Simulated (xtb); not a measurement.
Input for xtb:
```
$ xtb mol.xyz --gfn 0 --uhf 1 --etemp 10000 --json

# file mol.xyz
5

C      0.05254389    -0.57433481    -0.01733787
C      0.03699099     0.71273635     0.02197531
H     -0.84387122    -1.20149708    -0.04055811
H      0.97465882    -1.13961553    -0.03048968
H     -0.66799688     1.51070337     0.04322315
```

Give the partial charges in atom order at the level GFN0-xTB (xtb).

C1 -0.19, C2 -0.25, H3 0.13, H4 0.14, H5 0.17

Predict the total energy (a free energy at this electronic temperature) from GFN0-xTB.

-5.8091 Eh
